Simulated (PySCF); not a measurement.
Isomers of C5H4ClN and their computed core-level spectra.

Computed, not measured: delta-SCF UKS SCAN, pcX-2 on the ionised atom, pcseg-1 elsewhere, spin-free X2C (PySCF 2.14.0). Geometries: GFN2-xTB; isolated species, one conformer each.

Line lists (1s up to Mg, 2p3/2 beyond; areas count atoms within a level, one atom standing for each set equivalent by bonding):
1. C 1s: 292.05 (area 1), 292.07 (area 1), 292.18 (area 1), 292.45 (area 1), 293.00 (area 1) eV; N 1s: 404.90 eV; Cl 2p3/2: 205.81 eV
2. C 1s: 291.64 (area 1), 291.66 (area 1), 291.70 (area 1), 292.08 (area 1), 292.49 (area 1) eV; N 1s: 404.67 eV; Cl 2p3/2: 206.90 eV
3. C 1s: 290.94 (area 1), 291.18 (area 1), 291.39 (area 1), 291.52 (area 1), 292.20 (area 1) eV; N 1s: 404.92 eV; Cl 2p3/2: 206.46 eV

Structures:
A. `ClC1=CC=CN=C1`
B. `N#CC1=C(Cl)CC1`
C. `CC1=C(C#N)[C@H]1Cl`

Match each list to its structure.

- 1 = C: another candidate has the same counts of sites, so positions decide. C 1s: 292.05 allylic carbon, 292.07 fully substituted alkene carbon, 292.18 fully substituted alkene carbon, 292.45 nitrile carbon, 293.00 sp3 C–Cl carbon; N 1s: 404.90 nitrile nitrogen; Cl 2p3/2: 205.81 alkyl chlorine.
- 2 = B: another candidate has the same counts of sites, so positions decide. C 1s: 291.64 allylic carbon, 291.66 allylic carbon, 291.70 fully substituted alkene carbon, 292.08 nitrile carbon, 292.49 vinylic C–Cl carbon; N 1s: 404.67 nitrile nitrogen; Cl 2p3/2: 206.90 vinyl chlorine.
- 3 = A: another candidate has the same counts of sites, so positions decide. C 1s: 290.94 aromatic CH carbon, 291.18 aromatic CH carbon, 291.39 aromatic CH next to a ring nitrogen, 291.52 aromatic CH next to a ring nitrogen, 292.20 aromatic C–Cl carbon; N 1s: 404.92 pyridine-type nitrogen; Cl 2p3/2: 206.46 aryl chlorine.

The 2p values aren't plain energy differences: one relaxed spin-free 2p hole is combined with a matrix within the shell (ground-state 2p orbital-energy differences and spin–orbit coupling). 2p3/2, the mean of its two sublevels, lies a third of the splitting below the shell's mean and 2p1/2 two thirds above it; the statistical areas are 2:1. 1 of these hole states is spin-contaminated (⟨S²⟩ 0.86, against 0.75; counted from 0.85) and less certain.

Time and hardware: 3 timed runs behind this (inputs of 11 atoms) needed 50 to 91 s of wall time each, on one thread of Intel Xeon at 2.7 GHz (where recorded). Some hosts were shared with other jobs.
